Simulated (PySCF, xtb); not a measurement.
In2(mu-F)2(Me)4 (C4H12F2In2), SMILES [CH3][In]([CH3])[F].[In]([CH3])([CH3])[F] (of the two monomers; the molecule is their bridged dimer), neutral, multiplicity 1.

GFN2-xTB in xtb 6.7.1 at its own geometry gives an orbital gap of 3.58 eV and a dipole moment of 0.11 D.

Geometry optimised at PBE0-D3(BJ)/def2-SVP. The isomer is the one that the SMILES or the coordinates give; other isomers of the formula were not compared. The def2 effective core potentials stand for the cores of In; spin–orbit coupling is left out.

Task: What does PySCF with M06-2X/def2-SVP give? (The exact figures need the calculation; the answer reports its results.)

Result: gap 9.09 eV (levels -8.49 and 0.60 eV), dipole 0.02 D.
